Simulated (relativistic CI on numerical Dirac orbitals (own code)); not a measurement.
# What each ingredient does to the levels of Fr LXXVII

Base calculation: Dirac-Coulomb-Breit CI, orbitals from a KLI potential per configuration, QED by a radiative potential, unscaled Slater integrals.

Configurations in the expansion (outside the closed core [Ne]): 3s, 3p, 3d, 4s, 4p, 4d, 4f, 5s, 5p, 5d, 5f, 5g, 6s, 6p, 6d, 7s, 7p. Levels of other configurations are missing.

Variants: (1) P86 correlation estimate; (2) one mean potential for all configurations. Shifts of the energy above 3s ²S1/2, in eV, for the lowest level and the first level of each name with at least 55 % of one term (blank where a level changes its place among those of its configuration and J or its character, or is not in the variant):

```csv
Level,Base,Δ(1),Δ(2)
3s ²S1/2,0.00,0.00,0.00
3p ²P°1/2,208.14,+0.04,+0.23
3p ²P°3/2,1024.12,+0.04,+0.23
3d ²D3/2,1252.17,-0.16,-0.01
3d ²D5/2,1430.52,-0.16,-0.02
4s ²S1/2,4851.99,+0.08,-0.44
4p ²P°1/2,4937.40,+0.13,-0.33
4p ²P°3/2,5271.66,+0.13,-0.34
4d ²D3/2,5358.07,+0.15,-0.45
4d ²D5/2,5435.09,+0.15,-0.45
4f ²F°5/2,5478.82,+0.47,-0.67
4f ²F°7/2,5512.90,+0.47,-0.66
5s ²S1/2,7002.00,+0.39,-0.54
5p ²P°1/2,7044.64,+0.41,-0.47
5p ²P°3/2,7212.49,+0.41,-0.50
5d ²D3/2,7254.72,+0.38,-0.53
5d ²D5/2,7294.41,+0.38,-0.55
5f ²F°5/2,7316.17,+0.34,-0.68
5f ²F°7/2,7333.70,+0.34,-0.67
5g ²G7/2,7336.67,+0.29,-0.69
5g ²G9/2,7347.02,+0.29,-0.69
6s ²S1/2,8137.02,+0.55,-0.59
```

At this charge energies of transitions that change n are usually good to better than 1 %, and those within a shell (Δn = 0) to a few per cent.

Ionisation energy from the two ground configurations alone: base 10584 eV. The NIST ASD value (theoretical) is 10590 eV.

Timing: 3 timed runs behind this took 0.51 to 0.61 s of wall time each, on one thread (processor not recorded).
